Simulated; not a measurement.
Values are calculated unless marked as measured or tabulated.
Species: the thorium ion Th26+. Configuration: [Kr] 4d10 4f14 5s2 5p2.

Level of theory: scalar-relativistic Kohn-Sham, LDA (Slater exchange, VWN5 correlation), spin-polarised, spherical densities, finite nucleus; open shells are filled with parallel spins first (spin-orbit coupling, left out, can overturn this in heavy ions); Fermi nuclear charge, rms radius 5.7848 fm (a radial shooting solver on a logarithmic mesh with Libxc functionals).

Energy parts (hartree):
part                       energy
total                 -26141.2377
kinetic                30468.6414
electron-nucleus      -64330.7381
Hartree                 8134.9960
exchange-correlation    -414.1370

Orbitals (lengths in bohr, moments of r in powers of bohr):
orbital  occ.  eigenvalue (hartree)      <r>
1s up       1             -4061.366  0.01411
1s down     1             -4061.342  0.01411
2s up       1             -773.5067  0.05925
2s down     1             -773.4923  0.05925
2p up       3             -652.1551  0.05486
2p down     3             -652.1356  0.05486
3s up       1             -211.8842   0.1527
3s down     1             -211.8683   0.1527
3p up       3             -177.9600   0.1563
3p down     3             -177.9427   0.1563
3d up       5             -147.4518   0.1420
3d down     5             -147.4353   0.1420
4s up       1             -70.70275   0.3300
4s down     1             -70.67575   0.3300
4p up       3             -59.50934   0.3535
4p down     3             -59.47881   0.3533
4d up       5             -47.90035   0.3651
4d down     5             -47.86528   0.3648
4f up       7             -35.49924   0.3583
4f down     7             -35.46152   0.3577
5s up       1             -32.01020   0.6478
5s down     1             -31.84981   0.6468
5p up       2             -28.04835   0.7018
5p down     0             -27.87533   0.7012

The highest occupied level is 5p up at -763.23 eV. Summed over all electrons, <r^2> = 7.231 bohr^2, which gives a Langevin (diamagnetic) susceptibility term of -5.73 x 10^-6 cm^3/mol. For comparison, the ionisation energy in NIST's Atomic Spectra Database is 830 eV (theoretical). In exact Kohn-Sham theory the highest level is minus the ionisation energy, but local and semilocal functionals leave it too shallow, through self-interaction and a potential that decays too fast; potentials with the right tail come closer. Spin moment in Bohr magnetons: 2. The electron density at the nucleus is 5.704e+06 e/bohr^3 (large components only). The density falls to 0.001 e/bohr^3 at r = 1.49 bohr.

Cost: the calculation behind this took 0.25 s of wall time on one thread (processor not recorded).
